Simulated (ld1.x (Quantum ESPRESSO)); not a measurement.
Pseudopotential generation for Pa (Z = 91): TM semilocal, LDA (PZ), scalar-relativistic.

* Element: protactinium
* Generator: ld1.x (Quantum ESPRESSO) 7.5
* Type: norm-conserving Troullier–Martins (semilocal form)
* Functional: LDA (PZ)
* Relativity: scalar-relativistic
* Frozen core: [Xe] 4f14 5d10
* Valence charge: 13
* Reference configuration: 5f2 6s2 6p6 6d1 7s2 7p0
* Partial waves: 6p (bound): rc 3.10 bohr; 6d (bound): rc 3.15 bohr; 5f (bound): rc 1.65 bohr; 6s (bound): rc 1.90 bohr
* Local potential: the s channel
* Core correction: a·sin(br)/r model core inside 1.65 bohr

Occupied shells without a wave of their own: 7s. They enter only through the test configuration that unscreens the potential, and ld1.x also counts them in the model core charge.

All-electron outer shells of the reference configuration (LDA (PZ), scalar-relativistic, ld1.x):

```tsv
shell	level (eV)	outermost node (bohr)	outermost maximum (bohr)
5p	-196.88	0.41	0.71
5d	-93.14	0.43	0.82
6s	-45.90	0.80	1.39
6p	-22.53	0.91	1.65
7s	-4.33	1.79	3.54
6d	-2.51	1.10	2.49
5f	-2.50	0.45	1.11
7p	-1.24	2.27	5.02
```

Q: Does the generator finish with these settings?

A: No. ld1.x (Quantum ESPRESSO) 7.5 stopped with "run_pseudo: Errors in PS-KS equation": the pseudo-atom solver did not find the valence states with the expected number of nodes, which is the usual sign of a ghost state. Before that it printed "Warning: n=4, l=3 expected 0 nodes, found 1".

Cost: the calculation behind this lasted 1.1 s of wall time on one thread (processor not recorded).
